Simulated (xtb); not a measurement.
xtb input (GFN2-xTB):

```bash
xtb mol.xyz --gfn 2 --sp --chrg 0 --uhf 2
```
mol.xyz:
```
2

Au    -0.00000000    -0.00000000    -0.39913160
Cl     0.00000000     0.00000000     1.85478802
```

Output:

```
           -------------------------------------------------
          |                Calculation Setup                |
           -------------------------------------------------

           -------------------------------------------------
          |                 G F N 2 - x T B                 |
           -------------------------------------------------

        Reference                      10.1021/acs.jctc.8b01176
      * Hamiltonian:
        H0-scaling (s, p, d)           1.850000    2.230000    2.230000
        zeta-weighting                 0.500000
      * Dispersion:
        s8                             2.700000
        a1                             0.520000
        a2                             5.000000
        s9                             5.000000
      * Repulsion:
        kExp                           1.500000    1.000000
        rExp                           1.000000
      * Coulomb:
        alpha                          2.000000
        third order                    shell-resolved
        anisotropic                    true
        a3                             3.000000
        a5                             4.000000
        cn-shift                       1.200000
        cn-exp                         4.000000
        max-rad                        5.000000

          ...................................................
          :                      SETUP                      :
          :.................................................:
          :  # basis functions                  20          :
          :  # atomic orbitals                  18          :
          :  # shells                            6          :
          :  # electrons                        18          :
          :  max. iterations                   250          :
          :  Hamiltonian                  GFN2-xTB          :
          :  restarted?                      false          :
          :  GBSA solvation                  false          :
          :  PC potential                    false          :
          :  electronic temp.          300.0000000     K    :
          :  accuracy                    1.0000000          :
          :  -> integral cutoff          0.2500000E+02      :
          :  -> integral neglect         0.1000000E-07      :
          :  -> SCF convergence          0.1000000E-05 Eh   :
          :  -> wf. convergence          0.1000000E-03 e    :
          :  Broyden damping             0.4000000          :
          :  net charge                          0          :
          :  unpaired electrons                  2          :
          ...................................................

 iter      E             dE          RMSdq      gap      omega  full diag
   1     -8.2561473 -0.825615E+01  0.918E+00    7.36       0.0  T
   2     -8.2043969  0.517504E-01  0.756E+00    7.28       1.0  T
   3     -8.2630567 -0.586598E-01  0.566E+00    7.20       1.0  T
   4     -8.2825279 -0.194712E-01  0.350E+00    7.12       1.0  T
   5     -8.2881403 -0.561241E-02  0.266E+00    7.12       1.0  T
   6     -8.2872972  0.843122E-03  0.229E+00    7.13       1.0  T
   7     -8.2902359 -0.293867E-02  0.184E+00    7.13       1.0  T
   8     -8.2914762 -0.124029E-02  0.116E+00    7.13       1.0  T
   9     -8.2924064 -0.930243E-03  0.228E-01    7.12       1.0  T
  10     -8.2924385 -0.320821E-04  0.132E-01    7.12       1.0  T
  11     -8.2924550 -0.165396E-04  0.407E-02    7.13       1.7  T
  12     -8.2924555 -0.501172E-06  0.222E-02    7.13       3.2  T
  13     -8.2924556 -0.769247E-07  0.103E-02    7.12       6.9  T
  14     -8.2924556 -0.798600E-08  0.621E-04    7.12     113.9  T
  15     -8.2924556 -0.116565E-10  0.166E-04    7.12     425.3  T

   *** convergence criteria satisfied after 15 iterations ***

         #    Occupation            Energy/Eh            Energy/eV
      -------------------------------------------------------------
         1        2.0000           -1.0691803             -29.0939
       ...           ...                  ...                  ...
         4        2.0000           -0.4602069             -12.5229
         5        2.0000           -0.4461637             -12.1407
         6        2.0000           -0.4461637             -12.1407
         7        1.8226           -0.4302021             -11.7064
         8        1.5887           -0.4290853             -11.6760
         9        1.5887           -0.4290853             -11.6760
        10        1.0000           -0.2843573              -7.7378 (HOMO)
        11                         -0.0225283              -0.6130 (LUMO)
        12                         -0.0225283              -0.6130
        13                          0.0099460               0.2706
        14                          0.0099460               0.2706
        15                          0.0125523               0.3416
       ...                                ...                  ...
        18                          0.4010730              10.9138
      -------------------------------------------------------------
                  HL-Gap            0.2618290 Eh            7.1247 eV
             Fermi-level           -0.2910937 Eh           -7.9211 eV

 transition dipole moment (au) for excitation:           9          10
     X       Y       Z
  -0.2083  -0.0042  -0.0000  total (au/Debye):    0.208   0.529
 dE (eV)             :    3.938
 oscillator strength :  0.59200E-02

 SCC (total)                   0 d,  0 h,  0 min,  0.006 sec
 SCC setup                      ...        0 min,  0.000 sec (  2.806%)
 Dispersion                     ...        0 min,  0.000 sec (  2.333%)
 classical contributions        ...        0 min,  0.000 sec (  0.602%)
 integral evaluation            ...        0 min,  0.001 sec ( 16.513%)
 iterations                     ...        0 min,  0.003 sec ( 47.177%)
 molecular gradient             ...        0 min,  0.001 sec ( 12.837%)
 printout                       ...        0 min,  0.001 sec ( 17.305%)

         :::::::::::::::::::::::::::::::::::::::::::::::::::::
         ::                     SUMMARY                     ::
         :::::::::::::::::::::::::::::::::::::::::::::::::::::
         :: total energy              -8.290938094418 Eh    ::
         :: gradient norm              0.057145263546 Eh/a0 ::
         :: HOMO-LUMO gap              7.124730490636 eV    ::
         ::.................................................::
         :: SCC energy                -8.292455609622 Eh    ::
         :: -> isotropic ES            0.015820266213 Eh    ::
         :: -> anisotropic ES         -0.000855665773 Eh    ::
         :: -> anisotropic XC          0.001378017936 Eh    ::
         :: -> dispersion             -0.000874871883 Eh    ::
         :: repulsion energy           0.001517515204 Eh    ::
         :: add. restraining           0.000000000000 Eh    ::
         :: total charge               0.000000000035 e     ::
         :::::::::::::::::::::::::::::::::::::::::::::::::::::

           -------------------------------------------------
          |                Property Printout                |
           -------------------------------------------------

    * Orbital Energies and Occupations

         #    Occupation            Energy/Eh            Energy/eV
      -------------------------------------------------------------
         1        2.0000           -1.0691803             -29.0939
         2        2.0000           -0.4911425             -13.3647
         3        2.0000           -0.4602069             -12.5229
         4        2.0000           -0.4602069             -12.5229
         5        2.0000           -0.4461637             -12.1407
         6        2.0000           -0.4461637             -12.1407
Note: The following floating-point exceptions are signalling: IEEE_UNDERFLOW_FLAG IEEE_DENORMAL
normal termination of xtb
         7        1.8226           -0.4302021             -11.7064
         8        1.5887           -0.4290853             -11.6760
         9        1.5887           -0.4290853             -11.6760
        10        1.0000           -0.2843573              -7.7378 (HOMO)
        11                         -0.0225283              -0.6130 (LUMO)
        12                         -0.0225283              -0.6130
        13                          0.0099460               0.2706
        14                          0.0099460               0.2706
        15                          0.0125523               0.3416
        16                          0.0125523               0.3416
        17                          0.0208548               0.5675
        18                          0.4010730              10.9138
      -------------------------------------------------------------
                  HL-Gap            0.2618290 Eh            7.1247 eV
             Fermi-level           -0.2910937 Eh           -7.9211 eV

     #   Z          covCN         q      C6AA      α(0)
     1  79 Au       0.878     0.203   278.623    31.996
     2  17 Cl       0.878    -0.203   105.508    15.714

 Mol. C6AA /au·bohr⁶  :        722.763540
 Mol. C8AA /au·bohr⁸  :      53242.762047
 Mol. α(0) /au        :         47.709770

Wiberg/Mayer (AO) data.
largest (>0.10) Wiberg bond orders for each atom

 ---------------------------------------------------------------------------
     #   Z sym  total        # sym  WBO       # sym  WBO       # sym  WBO
 ---------------------------------------------------------------------------
     1  79 Au   0.799 --     2 Cl   0.799
     2  17 Cl   0.799 --     1 Au   0.799
 ---------------------------------------------------------------------------

Topologies differ in total number of bonds
Writing topology from bond orders to xtbtopo.mol

molecular dipole:
                 x           y           z       tot (Debye)
 q only:        0.000       0.000      -0.864
   full:       -0.000      -0.000      -0.313       0.795
molecular quadrupole (traceless):
                xx          xy          yy          xz          yz          zz
 q only:        1.189       0.000       1.189       0.000       0.000      -2.377
  q+dip:        1.893       0.000       1.893       0.000      -0.000      -3.787
   full:        2.066       0.000       2.066       0.000       0.000      -4.132

           -------------------------------------------------
          | TOTAL ENERGY               -8.290938094418 Eh   |
          | GRADIENT NORM               0.057145263546 Eh/α |
          | HOMO-LUMO GAP               7.124730490636 eV   |
           -------------------------------------------------

------------------------------------------------------------------------
------------------------------------------------------------------------
 total:
 SCF:
```
